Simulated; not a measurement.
`[SH][Al]([Cl])[Cl]` + `N#C[SiH2][GaH2]` → `N#[C][Al]([Cl])[Cl]` + `S[SiH2][GaH2]`  (redistribution)

Calculated with an electronic-structure code (gas phase, PBE0-D4/def2-TZVP geometries, no zero-point term in ΔE). CCSD(T)/CBS adds triple-zeta CCSD(T) − MP2 to the extrapolated MP2 energy (def2 sets, frozen cores). Functionals use def2-TZVPP. B3LYP here is the variant with VWN-RPA as its local correlation; programs differ in this. HSE06 is defined as in plane-wave codes. For Ga outer-core shells are correlated without core-valence functions, which leaves a few kJ/mol of doubt a bond. Scalar relativity is left out up to krypton. One conformer a species, not always the lowest.

`[SH][Al]([Cl])[Cl]`:

```xyz
5

S    -0.646   -0.984   -1.255
Al    0.457    0.128    0.229
Cl    2.518   -0.100    0.330
Cl   -0.512    1.413    1.547
H    -1.816   -0.457   -0.852
```

`N#C[SiH2][GaH2]`:

Cartesian coordinates in Å:
```
N 2.190 -0.207 2.033
C 1.594 -0.296 1.050
Si 0.570 -0.401 -0.487
Ga -1.602 0.613 -0.136
H 0.480 -1.847 -0.819
H 1.356 0.281 -1.548
H -2.609 0.616 -1.338
H -1.980 1.241 1.246
```

`N#[C][Al]([Cl])[Cl]`:

Cartesian coordinates in Å:
```
N -0.370 -1.925 1.495
C -0.196 -1.024 0.797
Al 0.090 0.468 -0.363
Cl 0.546 2.298 0.470
Cl -0.070 0.184 -2.399
```

`S[SiH2][GaH2]`:

Z-matrix (Å, degrees):
```
Si
Ga 1 2.400
S 1 2.165 2 100.7
H 1 1.486 2 115.4 3 110.2
H 1 1.490 2 117.4 3 -120.5
H 2 1.574 1 117.7 3 69.5
H 2 1.570 1 122.5 3 -102.5
H 3 1.344 1 95.0 2 -58.5
```

```tsv
level	ΔE (kJ/mol)	difference from CCSD(T)/CBS
LDA (SPW92)	43.4	3.5
PBE-D4	40.0	0.1
revPBE-D4	38.1	-1.8
BLYP-D4	38.3	-1.6
r2SCAN-D4	41.1	1.2
B97M-V	37.0	-2.9
PBE0-D4	41.9	2.0
B3LYP-D4	40.5	0.6
r2SCANh-D4	41.6	1.7
r2SCAN0-D4	42.3	2.4
HSE06-D4	41.9	2.0
BHLYP-D4	42.2	2.3
CAM-B3LYP-D4	42.7	2.8
ωB97X-V	41.9	2.0
ωB97M-V	40.9	1.0
B2PLYP	41.3	1.4
PBE-QIDH	42.5	2.6
PBE	40.7	0.8
revPBE	40.0	0.1
BLYP	39.8	-0.1
r2SCAN	41.2	1.3
PBE0	42.4	2.5
B3LYP	41.7	1.8
r2SCANh	41.7	1.8
r2SCAN0	42.4	2.5
HSE06	42.4	2.5
BHLYP	43.5	3.6
CAM-B3LYP	43.2	3.3
LC-ωPBE	43.6	3.7
RPA@PBE/def2-TZVPP	37.5	-2.4
MP2/def2-SVP	39.4	-0.5
CCSD/def2-SVP	39.8	-0.1
HF/def2-TZVPP	44.5	4.6
MP2/def2-TZVPP	40.9	1.0
CCSD/def2-TZVPP	41.3	1.4
CCSD(T)/def2-TZVPP	40.6	0.7
MP2/def2-QZVPP	40.5	0.6
SCS-MP2/def2-QZVPP	40.4	0.5
MP2/CBS(def2)	40.3	0.4
CCSD/CBS(def2)	40.7	0.8
CCSD(T)/CBS	39.9	0
```

Largest T1 diagnostic among the species: 0.014.

From BLYP to BHLYP (50 % exact exchange), in def2-TZVPP and without D4, ΔE moves by +3.6 kJ/mol. In def2-TZVPP, CCSD(T) changes the Hartree–Fock value by −4.0 kJ/mol (the triples alone add −0.7 kJ/mol) and MP2 changes it by −3.6 kJ/mol. Leaving LDA and LC-ωPBE aside and taking each functional with its dispersion term where it has one, the values spread over 5.8 kJ/mol, from B97M-V to CAM-B3LYP-D4.

CCSD(T)/CBS has its own doubt, a few kJ/mol and more with outer-core shells, so smaller differences from it don't rank the levels.

Wall times of runs on species here (5 to 8 atoms): revPBE-D4/def2-TZVPP single point (4 runs), 1.1 to 2.9 s each on 2 to 4 threads; CCSD(T)/def2-SVP single point (4 runs), 0.65 to 6.5 s each on 2 to 4 threads; HSE06-D4/def2-TZVPP single point, 2.3 s on 2 threads; r2SCANh-D4/def2-TZVPP single point (4 runs), 2.5 to 8 s each on 2 to 4 threads; wB97M-V/def2-TZVPP single point (4 runs), 6 to 19 s each on 2 to 4 threads; PBE0-D4/def2-TZVP vibrational analysis (4 runs), 32 s to 2.8 min each on 2 to 4 threads. They ran on various AMD EPYC and Arm Neoverse processors (where recorded). Some hosts were shared with other jobs. The program was a development build.
